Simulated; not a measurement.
Am46+, 49 electrons, occupied as [Kr] 4d10 4f3.

All-electron calculation, scalar-relativistic Kohn-Sham, PBEsol, spin-polarised, spherical densities, finite nucleus; open shells are filled with parallel spins first (spin-orbit coupling, left out, can overturn this in heavy ions); Fermi nuclear charge, rms radius 5.9048 fm. Program: a radial shooting solver on a logarithmic mesh with Libxc functionals.

Energy parts (hartree):
| part | energy |
|---|---|
| total | -29005.4935 |
| kinetic | 34776.9433 |
| electron-nucleus | -70042.9920 |
| Hartree | 6668.2433 |
| exchange-correlation | -407.6882 |

Orbitals (lengths in bohr, moments of r in powers of bohr; <r^-3> diverges for s and p1/2; r(max) is where P^2 peaks):
| orbital | occ. | eigenvalue (hartree) | r(max) | <r^-3> | <r^2> | <r> |
|---|---|---|---|---|---|---|
| 1s down | 1 | -4682.773 | 0.007666 | - | 0.0002391 | 0.01302 |
| 1s up | 1 | -4682.772 | 0.007666 | - | 0.0002391 | 0.01302 |
| 2s up | 1 | -947.9245 | 0.04597 | - | 0.003555 | 0.05461 |
| 2s down | 1 | -947.9150 | 0.04597 | - | 0.003555 | 0.05461 |
| 2p up | 3 | -792.6061 | 0.03962 | 54490 | 0.003231 | 0.05132 |
| 2p down | 3 | -792.5973 | 0.03962 | 54490 | 0.003231 | 0.05131 |
| 3s up | 1 | -297.2882 | 0.1301 | - | 0.02255 | 0.1403 |
| 3s down | 1 | -297.0846 | 0.1301 | - | 0.02252 | 0.1402 |
| 3p up | 3 | -254.3156 | 0.1335 | 13570 | 0.02435 | 0.1449 |
| 3p down | 3 | -254.0981 | 0.1334 | 13590 | 0.02432 | 0.1448 |
| 3d up | 5 | -219.1304 | 0.1092 | 1463 | 0.02025 | 0.1318 |
| 3d down | 5 | -218.9609 | 0.1092 | 1465 | 0.02022 | 0.1317 |
| 4s up | 1 | -125.9839 | 0.2819 | - | 0.09458 | 0.2898 |
| 4s down | 1 | -125.7087 | 0.2820 | - | 0.09470 | 0.2900 |
| 4p up | 3 | -110.9174 | 0.2994 | 4216 | 0.1072 | 0.3077 |
| 4p down | 3 | -110.6654 | 0.2995 | 4203 | 0.1074 | 0.3079 |
| 4d up | 5 | -97.12448 | 0.2967 | 440.9 | 0.1095 | 0.3093 |
| 4d down | 5 | -96.87163 | 0.2969 | 439.1 | 0.1097 | 0.3097 |
| 4f up | 3 | -84.17868 | 0.2460 | 108.4 | 0.09345 | 0.2869 |
| 4f down | 0 | -83.87124 | 0.2463 | 108.2 | 0.09376 | 0.2874 |

The highest occupied level is 4f up at -2290.6 eV. Spin moment in Bohr magnetons: 3. The density falls to 0.001 e/bohr^3 at r = 0.90 bohr. Summed over all electrons, <r^2> = 2.630 bohr^2, which gives a Langevin (diamagnetic) susceptibility term of -2.08 x 10^-6 cm^3/mol.

The run behind this took 0.18 s of wall time on one thread (processor not recorded).
